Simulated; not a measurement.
A set of 12 reactions (substitution), with CCSD(T)/CBS values in kJ/mol:

```json
{"reaction": "`FCF` + `N[SiH](O)F` → `N[SiH](F)OCF` + H–F", "ΔE": "-1.8"}
{"reaction": "`C[N]([GeH3])[SiH](O)F` + `[OH][Ga]([Br])[O][SiH3]` → `C[O][Ga]([Br])[O][SiH3]` + `O[SiH](F)[NH][GeH3]`", "ΔE": "21.6"}
{"reaction": "`[SiH3]C[S][GaH2]` + H–F → `FC[SiH3]` + `[SH][GaH2]`", "ΔE": "62.1"}
{"reaction": "`O[SiH2]OCS` + `[NH2][GeH3]` → `SC[NH][GeH3]` + `O[SiH2]O`", "ΔE": "-17.0"}
{"reaction": "`CCO[SiH3]` + `C[SiH](O)F` → `CCO[SiH](C)F` + `O[SiH3]`", "ΔE": "1.2"}
{"reaction": "`N=[C](O)[GaH2]` + NH₃ → `N=[C](N)[GaH2]` + H₂O", "ΔE": "-3.5"}
{"reaction": "`C[C@H]1[AlH][Si@@H]1C` + `CN[Si](N)(F)F` → `CN[Si](F)(F)NC` + `C[CH]1[AlH][SiH2]1`", "ΔE": "80.7"}
{"reaction": "`C[Si](C)(C)C` + `BS` → `BSC` + `C[SiH](C)C`", "ΔE": "49.3"}
{"reaction": "`COC1(O)BC1` + `[NH2][Ga]([Cl])[Cl]` → `C[NH][Ga]([Cl])[Cl]` + `OC1(O)BC1`", "ΔE": "-4.2"}
{"reaction": "`C[C@@H]1[AlH][Si@H]1[SiH3]` + `CO[SiH2]S[SiH2]O` → `CO[SiH2]S[SiH2]OC` + `[SiH3][SiH]1[CH2][AlH]1`", "ΔE": "58.8"}
{"reaction": "`BCCBC` + HCl → `BCCCl` + `BC`", "ΔE": "57.5"}
{"reaction": "`[CH3][In]([NH2])[Br]` + `[OH][Hf]([F])([SH])[Cl]` → `C[S][Hf]([OH])([F])[Cl]` + `[NH2][InH][Br]`", "ΔE": "56.0"}
```

Gas-phase electronic energies from the program, PBE0-D4/def2-TZVP geometries. CCSD(T)/CBS is the MP2 limit (def2-TZVPP, def2-QZVPP) plus CCSD(T) − MP2 in def2-TZVPP, frozen cores. This one scheme is used for every species. Functionals use def2-TZVPP. B3LYP here is the variant with VWN-RPA as its local correlation; programs differ in this. Elements past krypton have def2 core potentials. For Br, Ga, Ge, Hf, In outer-core shells are correlated without core-valence functions, which leaves a few kJ/mol of doubt a bond. Scalar relativity is left out up to krypton. One conformer a species, not always the lowest.

Problem. Give the mean, mean absolute and largest difference (level minus CCSD(T)/CBS, kJ/mol) for: PBE0-D4, B3LYP-D4, ωB97M-V, PBE, r2SCAN, PBE0, B3LYP, MP2/def2-TZVPP, SCS-MP2/def2-TZVPP, CCSD/def2-TZVPP, CCSD(T)/def2-TZVPP, MP2/def2-QZVPP, HF/CBS(def2), MP2/CBS(def2). (Best estimate.)

Solution. The calculation gave: 
```csv
level,mean,mean absolute,largest
PBE0-D4,-0.9,2.8,-7.8
B3LYP-D4,-2.9,5.1,-15.7
ωB97M-V,-0.5,3.9,-15.2
PBE,-1.7,5.5,-20.8
r2SCAN,-0.4,4.6,-18.1
PBE0,-1.5,4.3,-17.2
B3LYP,-4.0,8.1,-32.8
MP2/def2-TZVPP,2.2,2.7,7.4
SCS-MP2/def2-TZVPP,-0.5,2.2,-5.8
CCSD/def2-TZVPP,-0.7,3.3,-12.4
CCSD(T)/def2-TZVPP,0.1,2.2,-7.2
MP2/def2-QZVPP,2.1,3.5,11.5
HF/CBS(def2),-7.0,13.1,-40.7
MP2/CBS(def2),2.1,4.3,14.6
```

The largest T1 diagnostic in the set is 0.015, for `[OH][Hf]([F])([SH])[Cl]` (customary mark 0.02).

CCSD(T)/CBS is a level of theory with its own doubt, and the functionals carry their triple-zeta basis error, so these figures describe this set and don't rank the functionals.

Wall-clock times of runs on species here (2 to 17 atoms): PBE0-D4/def2-TZVPP single point (47 runs), 0.15 to 12 s each on 2 to 4 threads, plus one NVIDIA H100 GPU for 8 of the runs; CCSD(T)/def2-QZVPP single point (8 runs), 0.75 to 17 s each on 2 threads, plus one NVIDIA H100 GPU for 2 of the runs; MP2/def2-QZVPP single point (39 runs), 3.3 to 40 s each on 2 to 4 threads, plus one NVIDIA H100 GPU for 11 of the runs; PBE0-D4/def2-TZVP vibrational analysis (31 runs), 0.8 s to 4.1 min each on 2 to 4 threads, plus one NVIDIA H100 GPU for 2 of the runs. They ran on various AMD EPYC, Arm Neoverse and Intel Xeon processors (where recorded). Some hosts and some GPUs were shared, and the program was a development build.
